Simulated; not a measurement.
Correlation energies from several functionals, in hartree. Species: Li [He] 2s1; Tc [Kr] 4d5 5s2; Cn [Rn] 5f14 6d10 7s2; K4+ [Ne] 3s2 3p3. All-electron calculation, non-relativistic Kohn-Sham, PBE, spin-polarised, spherical densities, point nucleus. Program: a radial shooting solver on a logarithmic mesh with Libxc functionals. Every spin shell is full or empty, so the densities are truly spherical. Functionals are evaluated on that one density, not self-consistently.

\begin{tabular}{lrrrr}
functional & Li & Tc & Cn & K4+ \\ \hline
PW92 & -0.15072 & -3.9374 & -12.205 & -1.2617 \\
Wigner & -0.10418 & -2.1822 & -6.0869 & -0.71596 \\
PBE & -0.051003 & -2.1461 & -7.4206 & -0.57326 \\
PBEsol & -0.064390 & -2.4443 & -8.2425 & -0.67496 \\
LYP & -0.053766 & -2.0792 & -6.2578 & -0.63292 \\
PW91 & -0.057132 & -2.3253 & -7.9250 & -0.63821 \\
OP (B88) & -0.061891 & -2.0034 & -6.1745 & -0.60547 \\
revTPSS & -0.052254 & -2.1790 & -7.4677 & -0.59263 \\
Tao-Mo & -0.034623 & -2.0637 & -7.2921 & -0.52768 \\
\end{tabular}

Cost: 4 timed runs behind this needed 0.18 to 0.51 s of wall time each, on one thread (processor not recorded).
